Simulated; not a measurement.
TaCl2Me3 (C₃H₉Cl₂Ta), relaxed as a singlet with RKS PBE0-D4/def2-SVP, starting from the GFN2-xTB geometry. Force threshold 0.02 eV/Å.

In the def2 sets Ta takes a core potential; there is no spin–orbit coupling. The relaxation made no stability test and no search for a lower SCF solution.

Start:

Cartesian coordinates in Å:
```
Ta 0.006 -0.002 -0.002
Cl 2.022 -0.908 0.376
Cl -2.008 0.905 -0.384
C -0.939 -2.091 -0.020
H -1.306 -2.327 0.980
H -0.213 -2.852 -0.304
H -1.780 -2.139 -0.711
C 0.781 0.931 -1.948
H 0.321 1.901 -2.129
H 0.535 0.277 -2.786
H 1.862 1.060 -1.923
C 0.157 1.159 1.969
H 0.627 2.127 1.785
H 0.763 0.622 2.698
H -0.828 1.336 2.399
```

```csv
step,energy (eV),largest force component (eV/Å),SCF passes
1,-29835.0853,1.731,17
2,-29835.6185,0.451,25
3,-29835.6339,0.236,21
4,-29835.6421,0.007,20
```

Force components are those of the run's own axes.

End:

Cartesian coordinates in Å:
```
Ta 0.010 -0.005 0.001
Cl 2.111 -0.947 0.401
Cl -2.091 0.940 -0.398
C -0.872 -1.960 -0.043
H -1.229 -2.163 0.985
H -0.148 -2.743 -0.316
H -1.739 -2.010 -0.720
C 0.736 0.887 -1.809
H 0.260 1.858 -2.012
H 0.463 0.194 -2.629
H 1.830 1.009 -1.811
C 0.138 1.071 1.853
H 0.630 2.035 1.618
H 0.753 0.546 2.600
H -0.852 1.288 2.281
```

By distances, no bond broke or formed. The bond that changes most is Ta1–C8, from 2.29 to 2.14 Å (atoms count from 1).

No frequencies were taken in this run, so the end may be a saddle point.

Hardware: 4 threads of Arm Neoverse V1 on a shared host. Wall time 14 s.
